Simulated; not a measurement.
Reactions of C$_{3}$H$_{5}$B, SMILES `BC#CC`.

Gas-phase electronic energies from the program, PBE0-D4/def2-TZVP geometries. CCSD(T)/CBS adds triple-zeta CCSD(T) − MP2 to the extrapolated MP2 energy (def2 sets, frozen cores). This one scheme is used for every species. Functionals use def2-TZVPP. For Br, Ge outer-core shells are correlated without core-valence functions, which leaves a few kJ/mol of doubt a bond. Scalar relativity is left out up to krypton. Each species was taken in one conformer, which may not be the lowest.

| reaction | PBE-D4 (kJ/mol) | ωB97M-V (kJ/mol) | r2SCAN-D4 (kJ/mol) | PBE0-D4 (kJ/mol) | CCSD(T)/CBS(def2) (kJ/mol) |
| --- | --- | --- | --- | --- | --- |
| `BC#CC` + `C[SiH]` → `CC[SiH]` + `BC#C` | 49 | 42 | 50 | 48 | 38 |
| `BC#CC` + `BO` → `BOB` + `C#CC` | -28 | -48 | -35 | -37 | -50 |
| `BC#CC` + `OC[SiH2]Br` → `BOC[SiH2]Br` + `C#CC` | -75 | -88 | -78 | -78 | -90 |
| `BC#CC` + CH₃OH → `CC#COC` + BH₃ | 156 | 152 | 160 | 153 | 158 |
| `BC#CC` + `B1N[SiH2]1` → `BN1B[SiH2]1` + `C#CC` | -15 | -28 | -17 | -21 | -30 |
| `BC#CC` + `[OH][AlH2]` → `BC#C[O][AlH2]` + CH₄ | 33 | 43 | 36 | 37 | 49 |
| `BC#CC` + CH₃SH → `BCS` + `C#CC` | 69 | 59 | 70 | 65 | 59 |
| `BC#CC` + `[OH][GeH2][F]` → `B[O][GeH2][F]` + `C#CC` | -64 | -79 | -68 | -69 | -80 |
| `BC#CC` + H₂O → `CC#CO` + BH₃ | 170 | 166 | 175 | 167 | 177 |
| `BC#CC` + `BO` → `BC#CBO` + CH₄ | -80 | -78 | -84 | -77 | -78 |

Largest T1 diagnostic: 0.016, for `BC#CBO`.

Wall times of runs on species here (3 to 11 atoms): PBE-D4/def2-TZVPP single point (24 runs), 0.25 to 12 s each; PBE0-D4/def2-TZVP vibrational analysis (21 runs), 0.8 s to 2.7 min each. They ran on 2 to 4 threads of various AMD EPYC, Arm Neoverse and Intel Xeon processors (where recorded). Some hosts were shared with other jobs. The program was a development build.
